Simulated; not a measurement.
Reactions of GeH$_{7}$NOSi, SMILES `O[SiH2][NH][GeH3]`.

Gas-phase electronic energies from the program, PBE0-D4/def2-TZVP geometries. CCSD(T)/CBS adds triple-zeta CCSD(T) − MP2 to the extrapolated MP2 energy (def2 sets, frozen cores). This one scheme is used for every species, atoms too. For atomizations the MP2-based limit and the directly extrapolated one differ by several kJ/mol either way, and by 10 to 25 for some Ge, Se and Sn compounds, so smaller differences from it don't rank the levels. Functionals use def2-TZVPP. B3LYP here is the variant with VWN-RPA as its local correlation; programs differ in this. Open shells (•) are unrestricted, without spin–orbit coupling. Spin–orbit coupling would lower the free atoms: a little for O, Si; clearly for Ge. def2 core potentials past Kr. For Ge, Se, Te outer-core shells are correlated without core-valence functions, so the limit isn't a true one: a few kJ/mol of doubt a bond, and 10 to 20 or more in all where bonds break to atoms. Scalar relativity is left out up to krypton. One conformer a species, not always the lowest.

```
                                                                   reaction  CCSD(T)/CBS(def2) (kJ/mol)
                  `O[SiH2][NH][GeH3]` + `C=C` → `C=C[SiH2][NH][GeH3]` + H₂O                         100
  `O[SiH2][NH][GeH3]` + `F[SiH](F)Cl` → `Cl[SiH2][NH][GeH3]` + `O[SiH](F)F`                         -24
`O[SiH2][NH][GeH3]` + `OB(F)N[SiH3]` → `O[SiH2]N[SiH3]` + `OB(F)[NH][GeH3]`                          -4
                `O[SiH2][NH][GeH3]` + H₂Te → `O[SiH2][TeH]` + `[NH2][GeH3]`                          15
                           `O[SiH2][NH][GeH3]` → `[NH][GeH3]`• + `O[SiH2]`•                           ?
  `O[SiH2][NH][GeH3]` + `C[Se][GeH3]` → `C[Se][SiH2]O` + `[GeH3][NH][GeH3]`                          63
                           `O[SiH2][NH][GeH3]` → Ge• + 7 H• + N• + O• + Si•                        3562
                             `O[SiH2][NH][GeH3]` → `[NH2][GeH3]` + `O[SiH]`                           ?
   `O[SiH2][NH][GeH3]` + `O[SiH](O)S` → `O[SiH2]S[SiH](O)O` + `[NH2][GeH3]`                           ?
                 `O[SiH2][NH][GeH3]` + `OBF` → `O[SiH2]OBF` + `[NH2][GeH3]`                         -27
```

(1) Fill in the missing values. (Estimate.)

Largest T1 diagnostic: 0.016, for `O[SiH]`.

Answers

(1) The program gave: `O[SiH2][NH][GeH3]` → `[NH][GeH3]`• + `O[SiH2]`•: +501.0 kJ/mol; `O[SiH2][NH][GeH3]` → `[NH2][GeH3]` + `O[SiH]`: +264.6 kJ/mol; `O[SiH2][NH][GeH3]` + `O[SiH](O)S` → `O[SiH2]S[SiH](O)O` + `[NH2][GeH3]`: -3.3 kJ/mol.

Wall times of runs on species here (3 to 14 atoms): PBE0-D4/def2-TZVPP single point (23 runs), 0.2 to 5.5 s each on 2 to 4 threads, plus one NVIDIA H100 GPU for 2 of the runs; CCSD(T)/def2-TZVPP single point (23 runs), 0.3 s to 3.5 min each on 2 to 4 threads, plus one NVIDIA H100 GPU for 3 of the runs; PBE0-D4/def2-TZVP relaxation (23 runs), 0.8 to 71 s each on 2 to 4 threads, plus one NVIDIA H100 GPU for 2 of the runs; PBE0-D4/def2-TZVP vibrational analysis (19 runs), 0.8 s to 2.6 min each on 2 to 4 threads, plus one NVIDIA H100 GPU for one of the runs. They ran on various AMD EPYC, Arm Neoverse and Intel Xeon processors (where recorded). Some hosts and some GPUs were shared, and the program was a development build.
